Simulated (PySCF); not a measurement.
cis-W(AsH3)2(CO)4, C4H6As2O4W (singlet state).
Geometry (PBE0-D3(BJ)/def2-SVP, Å), atoms numbered from 1 in this order:
```xyz
17
C4H6As2O4W angstrom
W     -0.436   -0.019   -0.433
As    -0.443   -0.104    2.176
H      0.757    0.306    3.012
H     -0.699   -1.415    2.889
H     -1.461    0.718    2.937
C     -0.458    0.037   -2.433
O     -0.468    0.066   -3.584
As     2.167    0.176   -0.470
H      2.859    1.413    0.068
H      2.902    0.124   -1.793
H      3.043   -0.829    0.253
C     -2.432   -0.157   -0.428
O     -3.581   -0.236   -0.433
C     -0.583    2.028   -0.360
O     -0.672    3.172   -0.323
C     -0.295   -2.067   -0.492
O     -0.227   -3.213   -0.525
```

Computed with TDDFT B3LYP/def2-SVPD, vertical, gas phase, core orbitals frozen in the response, def2 core potentials past Kr (PySCF 2.14.0, density-fitted response routines). Spin–orbit coupling is left out.

Ground-to-excited transition dipoles (e·a0, same axes as the geometry; the sign carries no meaning), for the states with f of 0.002 or more among the lowest 9:

```tsv
state	E (hartree)	μx	μy	μz
S1	0.1200	0.224	0.004	-0.214
S3	0.1221	-0.126	-0.010	-0.154
S7	0.1509	-0.039	-0.501	0.019
S8	0.1538	0.127	-0.196	-0.038
S9	0.1559	0.092	-0.051	0.156
```

Question: Work out the oscillator strengths.

Answer: f = (2/3) ΔE |μ|² with ΔE in hartree (27.2114 eV).

```
state  |μ|² (au)  |μ| (D)      f
   S1      0.096     0.79  0.008
   S3      0.040     0.51  0.003
   S7      0.253     1.28  0.025
   S8      0.056     0.60  0.006
   S9      0.036     0.48  0.004
```

Question: Which bond between heavy atoms lies closest to the direction of the S7 transition dipole?

Answer: C16–O17, W1–C16, W1–C14 and C14–O15, at 9° from it; next W1–As8, W1–C12 and C12–O13 at 81°.

Question: What peak molar absorption coefficient would the strongest computed level give as a lone Gaussian band 0.3 eV wide at half height?

Answer: ε(max) = 2.175×10⁸ f / FWHM, with the width in cm⁻¹. S7: 2.175×10⁸ × 0.0254 / 2420 ≈ 2300 L mol⁻¹ cm⁻¹.

Hardware: Intel Xeon Platinum 8488C, 2 threads, no GPU, shared host. Cost: 1.7 min wall, 3.8 min CPU (with the writing of density and orbital grids), 2.2 GiB resident at most.
